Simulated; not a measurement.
System: C4H5 (charge 0, doublet). It need not be the lowest isomer of its formula. 
Coordinates optimised at B3LYP-D3(BJ)/def2-TZVP:
SMILES: [C]1CC=1C
```xyz
9

C      1.5809     0.0495    -0.0300
C      0.1346     0.2146     0.1156
C     -1.0085     0.6854     0.4216
C     -1.2018    -0.5998    -0.2929
H      1.9231    -0.8672     0.4562
H      1.8669    -0.0029    -1.0832
H      2.0987     0.8960     0.4264
H     -1.4310    -1.5108     0.2565
H     -1.4894    -0.6133    -1.3422
```
Charge 0, spin multiplicity 2.

Basis-set convergence of Hartree-Fock and CCSD correlation energies (hartree) with the program. Valence correlation only, unless marked. Open shells are spin-unrestricted. No spin-orbit coupling. Non-relativistic.

The UHF reference is spin-contaminated (<S^2> 0.12 over the pure value in the largest basis). 

| basis | functions | E(HF) | E(corr, CCSD) |
|---|---|---|---|
| aug-cc-pVDZ | 137 | -154.23720 | -0.57317 |
| aug-cc-pVTZ | 299 | ___ | ___ |

Problem. Fill in the missing entries.

Solution. 
- aug-cc-pVTZ, E(HF): -154.27454
- aug-cc-pVTZ, E(corr, CCSD): -0.66704
